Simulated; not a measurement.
The cluster ScC₄. Charge 0, multiplicity 2. Geometry PBE0-D4/def2-SVP.

```xyz
5

Sc    0.545   -0.294   -0.034
C    -1.227   -0.243    1.378
C     0.290    0.354   -1.948
C     0.845    1.287   -1.288
C    -0.453   -1.104    1.891
```

No other spin state of charge 0 was run. Another isomer (doublet) lies 2.54 eV lower at PBE0-D4/def2-TZVP; other spin states weren't run for this one.

Q: Estimate the α-spin orbital energies around the gap (eV) with PBE-D4/def2-TZVP, BLYP-D4/def2-TZVP, r2SCAN-D4/def2-TZVP, PBE0-D4/def2-TZVP, r2SCAN0-D4/def2-TZVP.

A: 
```json
{"orbital": "HOMO−9", "PBE-D4/def2-TZVP": "-19.29", "BLYP-D4/def2-TZVP": "-19.07", "r2SCAN-D4/def2-TZVP": "-20.55", "PBE0-D4/def2-TZVP": "-22.32", "r2SCAN0-D4/def2-TZVP": "-23.04"}
{"orbital": "HOMO−8", "PBE-D4/def2-TZVP": "-18.55", "BLYP-D4/def2-TZVP": "-18.37", "r2SCAN-D4/def2-TZVP": "-19.36", "PBE0-D4/def2-TZVP": "-20.71", "r2SCAN0-D4/def2-TZVP": "-21.27"}
{"orbital": "HOMO−7", "PBE-D4/def2-TZVP": "-10.15", "BLYP-D4/def2-TZVP": "-9.94", "r2SCAN-D4/def2-TZVP": "-10.99", "PBE0-D4/def2-TZVP": "-12.28", "r2SCAN0-D4/def2-TZVP": "-12.77"}
{"orbital": "HOMO−6", "PBE-D4/def2-TZVP": "-9.50", "BLYP-D4/def2-TZVP": "-9.35", "r2SCAN-D4/def2-TZVP": "-9.78", "PBE0-D4/def2-TZVP": "-10.64", "r2SCAN0-D4/def2-TZVP": "-10.89"}
{"orbital": "HOMO−5", "PBE-D4/def2-TZVP": "-8.58", "BLYP-D4/def2-TZVP": "-8.37", "r2SCAN-D4/def2-TZVP": "-8.93", "PBE0-D4/def2-TZVP": "-10.10", "r2SCAN0-D4/def2-TZVP": "-10.33"}
{"orbital": "HOMO−4", "PBE-D4/def2-TZVP": "-7.89", "BLYP-D4/def2-TZVP": "-7.71", "r2SCAN-D4/def2-TZVP": "-8.33", "PBE0-D4/def2-TZVP": "-9.61", "r2SCAN0-D4/def2-TZVP": "-9.99"}
{"orbital": "HOMO−3", "PBE-D4/def2-TZVP": "-7.85", "BLYP-D4/def2-TZVP": "-7.64", "r2SCAN-D4/def2-TZVP": "-8.23", "PBE0-D4/def2-TZVP": "-9.34", "r2SCAN0-D4/def2-TZVP": "-9.53"}
{"orbital": "HOMO−2", "PBE-D4/def2-TZVP": "-7.52", "BLYP-D4/def2-TZVP": "-7.34", "r2SCAN-D4/def2-TZVP": "-7.74", "PBE0-D4/def2-TZVP": "-8.59", "r2SCAN0-D4/def2-TZVP": "-8.69"}
{"orbital": "HOMO−1", "PBE-D4/def2-TZVP": "-7.43", "BLYP-D4/def2-TZVP": "-7.28", "r2SCAN-D4/def2-TZVP": "-7.64", "PBE0-D4/def2-TZVP": "-8.45", "r2SCAN0-D4/def2-TZVP": "-8.56"}
{"orbital": "HOMO", "PBE-D4/def2-TZVP": "-6.59", "BLYP-D4/def2-TZVP": "-6.54", "r2SCAN-D4/def2-TZVP": "-6.62", "PBE0-D4/def2-TZVP": "-7.42", "r2SCAN0-D4/def2-TZVP": "-7.52"}
{"orbital": "LUMO", "PBE-D4/def2-TZVP": "-4.16", "BLYP-D4/def2-TZVP": "-4.09", "r2SCAN-D4/def2-TZVP": "-3.90", "PBE0-D4/def2-TZVP": "-2.92", "r2SCAN0-D4/def2-TZVP": "-2.77"}
{"orbital": "LUMO+1", "PBE-D4/def2-TZVP": "-3.90", "BLYP-D4/def2-TZVP": "-3.85", "r2SCAN-D4/def2-TZVP": "-3.68", "PBE0-D4/def2-TZVP": "-2.86", "r2SCAN0-D4/def2-TZVP": "-2.72"}
{"orbital": "LUMO+2", "PBE-D4/def2-TZVP": "-3.66", "BLYP-D4/def2-TZVP": "-3.55", "r2SCAN-D4/def2-TZVP": "-3.42", "PBE0-D4/def2-TZVP": "-2.43", "r2SCAN0-D4/def2-TZVP": "-2.30"}
{"orbital": "LUMO+3", "PBE-D4/def2-TZVP": "-3.38", "BLYP-D4/def2-TZVP": "-3.36", "r2SCAN-D4/def2-TZVP": "-3.12", "PBE0-D4/def2-TZVP": "-2.36", "r2SCAN0-D4/def2-TZVP": "-2.17"}
{"orbital": "LUMO+4", "PBE-D4/def2-TZVP": "-3.13", "BLYP-D4/def2-TZVP": "-3.06", "r2SCAN-D4/def2-TZVP": "-2.81", "PBE0-D4/def2-TZVP": "-2.23", "r2SCAN0-D4/def2-TZVP": "-2.06"}
{"orbital": "LUMO+5", "PBE-D4/def2-TZVP": "-1.37", "BLYP-D4/def2-TZVP": "-1.29", "r2SCAN-D4/def2-TZVP": "-1.01", "PBE0-D4/def2-TZVP": "-0.42", "r2SCAN0-D4/def2-TZVP": "-0.20"}
{"orbital": "β HOMO", "PBE-D4/def2-TZVP": "-6.47", "BLYP-D4/def2-TZVP": "-6.41", "r2SCAN-D4/def2-TZVP": "-6.50", "PBE0-D4/def2-TZVP": "-7.35", "r2SCAN0-D4/def2-TZVP": "-7.46"}
{"orbital": "β LUMO", "PBE-D4/def2-TZVP": "-6.04", "BLYP-D4/def2-TZVP": "-5.98", "r2SCAN-D4/def2-TZVP": "-5.87", "PBE0-D4/def2-TZVP": "-5.16", "r2SCAN0-D4/def2-TZVP": "-4.92"}
```

Wall-clock times with 5 atoms in the input: BLYP-D4/def2-TZVP single point, 1.9 s; PBE-D4/def2-TZVP single point, 2 s; PBE0-D4/def2-TZVP single point, 2.9 s; r2SCAN-D4/def2-TZVP single point, 3.6 s; r2SCAN0-D4/def2-TZVP single point, 5 s. They ran on 4 threads of Intel Xeon 6975P-C. Launch command: `dft run in.yaml --threads 4 --pin off --events-out ev --progress --plain --max-ram 8704MiB`. The times give a sense of scale, and aren't a controlled comparison. The hosts were shared, and the program was a development build.
